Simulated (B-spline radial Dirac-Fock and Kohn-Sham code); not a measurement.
## Bk¹¹⁺: eigenvalues, ΔSCF and the reference

System: berkelium as Bk¹¹⁺, configuration [Xe] 4f14 5d10 5f4 6s2 6p2.

The density-functional columns are spherical, spin-unpolarised Dirac-Kohn-Sham results without Breit or QED terms: −ε is minus the orbital energy of the initial state and ΔSCF the difference of two total energies. The reference in the last column comes from Dirac-Fock ΔSCF + Breit + QED. All numbers are from a B-spline atomic structure program, in eV; a selection of levels is shown. For the 1s level of heavy atoms much of the gap between ΔSCF and the reference is the Breit and QED part, -888.2 eV here; for other levels the error of the functional can be larger.

| level | LDA −ε | LDA ΔSCF | Dirac-Fock |
| --- | --- | --- | --- |
| 1s | 131789.8 | 132637.8 | 131747.5 |
| 2s | 25273.7 | 25442.7 | 25464.8 |
| 2p1/2 | 24461.8 | 24683.7 | 24568.6 |
| 2p3/2 | 19471.0 | 19637.9 | 19632.8 |
| 3s | 6624.8 | 6679.7 | 6753.0 |
| 3p1/2 | 6245.7 | 6305.2 | 6346.4 |
| 3p3/2 | 5079.9 | 5130.5 | 5183.9 |
| 3d3/2 | 4475.6 | 4536.0 | 4554.0 |
| 3d5/2 | 4246.3 | 4303.8 | 4328.4 |
| 4s | 1873.3 | 1900.2 | 1952.3 |
| 4p1/2 | 1698.1 | 1725.2 | 1765.3 |
| 4p3/2 | 1385.5 | 1410.1 | 1451.1 |
| 4d3/2 | 1106.0 | 1130.9 | 1156.3 |
| 4d5/2 | 1049.6 | 1073.8 | 1099.6 |
| 4f5/2 | 681.3 | 706.7 | 709.3 |
| 4f7/2 | 665.9 | 691.0 | 694.4 |
| 5s | 564.4 | 579.9 | 597.3 |
| 5p1/2 | 492.8 | 508.0 | 519.0 |
| 5p3/2 | 412.2 | 426.2 | 439.5 |
| 5d3/2 | 305.7 | 318.9 | 320.8 |
| 5d5/2 | 293.2 | 306.2 | 308.6 |
| 5f | 171.6 | 182.7 | 179.9 |
| 6s | 214.3 | 223.5 | 220.1 |
| 6p | 175.3 | 183.5 | 181.1 |

Values without a named source are computed, but for edge energies of neutral atoms, which are taken from tables.
